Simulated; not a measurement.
`C[S][Ti]([Cl])([Cl])[Cl]` + `[CH3][Ga]([F])[F]` → `[CH3][Ti]([Cl])([Cl])[Cl]` + `C[S][Ga]([F])[F]`  (redistribution)

Isolated molecules relaxed with PBE0-D4/def2-TZVP; ΔE leaves out vibrations. CBS: MP2 limit from def2 TZ/QZ plus the TZ coupled-cluster correction, frozen cores. DFT in def2-TZVPP. For Ga, Ti outer-core shells are correlated without core-valence functions, which leaves a few kJ/mol of doubt a bond. Scalar relativity is left out up to krypton. One conformer a species, not always the lowest.

`C[S][Ti]([Cl])([Cl])[Cl]`:

```xyz
9

C     0.114    1.157    1.112
S    -0.836   -0.393    1.025
Ti   -0.185   -1.145   -0.974
Cl   -0.711    0.374   -2.450
Cl   -1.247   -3.016   -1.240
Cl    1.984   -1.374   -0.916
H     1.183    0.953    1.064
H    -0.178    1.829    0.307
H    -0.124    1.614    2.072
```

`[CH3][Ga]([F])[F]`:

Z-matrix (Å, degrees):
```
C
Ga 1 1.935
H 1 1.089 2 110.1
H 1 1.090 2 110.0 3 121.5
H 1 1.091 2 109.2 3 -119.4
F 2 1.747 1 124.7 3 -154.6
F 2 1.747 1 124.8 3 25.8
```

`[CH3][Ti]([Cl])([Cl])[Cl]`:

Z-matrix (Å, degrees):
```
C
Ti 1 2.022
H 1 1.094 2 108.5
H 1 1.094 2 108.5 3 120.0
H 1 1.094 2 108.5 3 -120.0
Cl 2 2.177 1 105.0 3 180.0
Cl 2 2.177 1 105.0 3 -60.0
Cl 2 2.177 1 105.0 3 60.0
```

`C[S][Ga]([F])[F]`:

Z-matrix (Å, degrees):
```
C
S 1 1.824
H 1 1.088 2 111.3
H 1 1.087 2 111.5 3 123.3
H 1 1.090 2 105.5 3 -118.3
Ga 2 2.159 1 100.1 3 -65.1
F 6 1.738 2 124.4 1 179.5
F 6 1.745 2 121.2 1 -0.7
```

```tsv
level	ΔE (kJ/mol)
revPBE-D4	56.6
r2SCAN-D4	49.9
B97M-V	45.8
revPBE	51.3
PBE0	42.9
r2SCANh	45.3
MP2/def2-TZVPP	65.1
HF/def2-QZVPP	5.9
```

(1) What does CCSD(T)/CBS give? (Estimate.)

Largest T1 diagnostic among the species: 0.026, so the coupled-cluster value is less sure than usual.

Results:

(1) The program gave: +47.7 kJ/mol. The listed levels differ from it by 8.9, 2.2, -1.9, 3.6, -4.8, -2.4, 17.4, -41.8 kJ/mol.

From r2SCAN to r2SCAN0 (25 % exact exchange), in def2-TZVPP and without D4, ΔE moves by −9.4 kJ/mol. Leaving LDA and LC-ωPBE aside and taking each functional with its dispersion term where it has one, the values, not all of them listed here, spread over 25.5 kJ/mol, from BHLYP-D4 to B2PLYP. LDA lies +7.8 kJ/mol from PBE without D4.

CCSD(T)/CBS has its own doubt, a few kJ/mol and more with outer-core shells, so smaller differences from it don't rank the levels.

Wall-clock times of runs on species here (7 to 9 atoms): revPBE-D4/def2-TZVPP single point (4 runs), 2 to 2.9 s each; LC-wPBE/def2-TZVPP single point (4 runs), 2.5 to 3.3 s each; BHLYP-D4/def2-TZVPP single point (4 runs), 2.9 to 5 s each; B97M-V/def2-TZVPP single point (4 runs), 8.5 to 11 s each; PBE0-D4/def2-TZVP relaxation (4 runs), 19 to 66 s each; CCSD(T)/def2-TZVPP single point (4 runs), 85 s to 5.7 min each. They ran on 4 to 8 threads of AMD EPYC 7R43 or Arm Neoverse V2 (where recorded). Some hosts were shared, so the times are rough. The program was a development build.
